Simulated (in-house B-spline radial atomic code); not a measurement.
Spin-orbit splittings of orbital energies (j = l + 1/2 less j = l - 1/2) and ratios of mean radii (lower j over upper j) along the 35-electron series, configuration [Ar] 3d10 4s2 4p5. Computed with an all-electron radial atomic-structure program (B-spline basis): Dirac-Hartree-Fock, average of the configuration, finite nuclei.

```json
{"ion": "Pb47+", "Z": "82", "splitting of 4p (eV)": "165.89", "radius ratio of 4p": "0.93989", "splitting of 3d (eV)": "109.1", "radius ratio of 3d": "0.97107", "splitting of 3p (eV)": "513.84", "radius ratio of 3p": "0.91506"}
{"ion": "Bi48+", "Z": "83", "splitting of 4p (eV)": "177.11", "radius ratio of 4p": "0.93821", "splitting of 3d (eV)": "115.62", "radius ratio of 3d": "0.97033", "splitting of 3p (eV)": "546.35", "radius ratio of 3p": "0.9127"}
{"ion": "Po49+", "Z": "84", "splitting of 4p (eV)": "188.96", "radius ratio of 4p": "0.93648", "splitting of 3d (eV)": "122.43", "radius ratio of 3d": "0.96958", "splitting of 3p (eV)": "580.58", "radius ratio of 3p": "0.91029"}
{"ion": "At50+", "Z": "85", "splitting of 4p (eV)": "201.46", "radius ratio of 4p": "0.93472", "splitting of 3d (eV)": "129.54", "radius ratio of 3d": "0.96882", "splitting of 3p (eV)": "616.62", "radius ratio of 3p": "0.90782"}
{"ion": "Rn51+", "Z": "86", "splitting of 4p (eV)": "214.63", "radius ratio of 4p": "0.93291", "splitting of 3d (eV)": "136.97", "radius ratio of 3d": "0.96805", "splitting of 3p (eV)": "654.55", "radius ratio of 3p": "0.90531"}
{"ion": "Fr52+", "Z": "87", "splitting of 4p (eV)": "?", "radius ratio of 4p": "?", "splitting of 3d (eV)": "?", "radius ratio of 3d": "?", "splitting of 3p (eV)": "?", "radius ratio of 3p": "?"}
{"ion": "Ra53+", "Z": "88", "splitting of 4p (eV)": "243.18", "radius ratio of 4p": "0.92917", "splitting of 3d (eV)": "152.79", "radius ratio of 3d": "0.96647", "splitting of 3p (eV)": "736.47", "radius ratio of 3p": "0.9001"}
{"ion": "Ac54+", "Z": "89", "splitting of 4p (eV)": "?", "radius ratio of 4p": "?", "splitting of 3d (eV)": "?", "radius ratio of 3d": "?", "splitting of 3p (eV)": "?", "radius ratio of 3p": "?"}
{"ion": "Th55+", "Z": "90", "splitting of 4p (eV)": "274.86", "radius ratio of 4p": "0.92526", "splitting of 3d (eV)": "169.97", "radius ratio of 3d": "0.96485", "splitting of 3p (eV)": "827.12", "radius ratio of 3p": "0.89466"}
{"ion": "Pa56+", "Z": "91", "splitting of 4p (eV)": "291.99", "radius ratio of 4p": "0.92323", "splitting of 3d (eV)": "179.09", "radius ratio of 3d": "0.96403", "splitting of 3p (eV)": "876.01", "radius ratio of 3p": "0.89184"}
{"ion": "U57+", "Z": "92", "splitting of 4p (eV)": "?", "radius ratio of 4p": "?", "splitting of 3d (eV)": "?", "radius ratio of 3d": "?", "splitting of 3p (eV)": "?", "radius ratio of 3p": "?"}
{"ion": "Np58+", "Z": "93", "splitting of 4p (eV)": "328.99", "radius ratio of 4p": "0.91903", "splitting of 3d (eV)": "198.46", "radius ratio of 3d": "0.96234", "splitting of 3p (eV)": "981.41", "radius ratio of 3p": "0.88602"}
{"ion": "Pu59+", "Z": "94", "splitting of 4p (eV)": "348.96", "radius ratio of 4p": "0.91685", "splitting of 3d (eV)": "208.73", "radius ratio of 3d": "0.96148", "splitting of 3p (eV)": "1038.16", "radius ratio of 3p": "0.88301"}
```

Problem. Fill in the row of Fr52+.

Solution. splitting of 4p (eV): 228.53; radius ratio of 4p: 0.93106; splitting of 3d (eV): 144.71; radius ratio of 3d: 0.96727; splitting of 3p (eV): 694.47; radius ratio of 3p: 0.90273.

Problem. Fill in the row of Ac54+.

Solution. splitting of 4p (eV): 258.61; radius ratio of 4p: 0.92724; splitting of 3d (eV): 161.2; radius ratio of 3d: 0.96567; splitting of 3p (eV): 780.66; radius ratio of 3p: 0.89741.

Problem. Fill in the row of U57+.

Solution. splitting of 4p (eV): 310.01; radius ratio of 4p: 0.92115; splitting of 3d (eV): 188.58; radius ratio of 3d: 0.96319; splitting of 3p (eV): 927.36; radius ratio of 3p: 0.88897.

Problem. With what power of Z does the column «splitting of 4p (eV)» change over this range?

Solution. A fit of the logarithm of its size against log Z from Z = 82 to 94 has slope 5.44. An unscreened hydrogenic electron would give 4 at low Z; screening and relativity both raise the apparent power.

Timing: 13 timed runs behind this took 0.54 to 1 s of wall time each (median 0.63 s), on one thread (processor not recorded).
